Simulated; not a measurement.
All-electron atom: At- in [Rn].

Calculated with a radial shooting solver on a logarithmic mesh with Libxc functionals: scalar-relativistic Kohn-Sham, LDA (Slater exchange, VWN5 correlation), spin-unpolarised, spherical densities, finite nucleus; Fermi nuclear charge, rms radius 5.5391 fm; Watson sphere of charge +1.18 and radius 3.49 bohr.

Energy parts (eV; the electron-nucleus part includes the sphere):
total: -622519.04
kinetic: 709580.37
electron-nucleus: -1559231.75
Hartree: 238003.43
exchange-correlation: -10871.08

Orbitals (lengths in bohr, moments of r in powers of bohr; <r^-3> diverges for s and p1/2):
\begin{tabular}{lrrrr}
orbital & occ. & eigenvalue (eV) & <r^-3> & <r> \\ \hline
1s & 2 & -95783.35 & - & 0.01530 \\
2s & 2 & -17367.71 & - & 0.06435 \\
2p & 6 & -14784.23 & 34140 & 0.05884 \\
3s & 2 & -4237.221 & - & 0.1661 \\
3p & 6 & -3503.920 & 8029 & 0.1686 \\
3d & 10 & -2787.116 & 952.2 & 0.1529 \\
4s & 2 & -996.9798 & - & 0.3636 \\
4p & 6 & -756.6469 & 2019 & 0.3887 \\
4d & 10 & -488.4089 & 213.8 & 0.4066 \\
4f & 14 & -194.7340 & 45.02 & 0.4178 \\
5s & 2 & -186.4377 & - & 0.7882 \\
5p & 6 & -116.8219 & 412.7 & 0.8948 \\
5d & 10 & -39.6974 & 30.98 & 1.126 \\
6s & 2 & -20.0658 & - & 1.978 \\
6p & 6 & -7.8290 & 36.55 & 2.711 \\
\end{tabular}

The highest occupied level is 6p at -7.829 eV. The density falls to 0.001 e/bohr^3 at r = 4.86 bohr. Summed over all electrons, <r^2> = 87.61 bohr^2, which gives a Langevin (diamagnetic) susceptibility term of -69.4 x 10^-6 cm^3/mol. The electron density at the nucleus is 3.79e+06 e/bohr^3 (large components only).

Timing: the calculation behind this took 0.18 s (wall time) on one thread (processor not recorded).
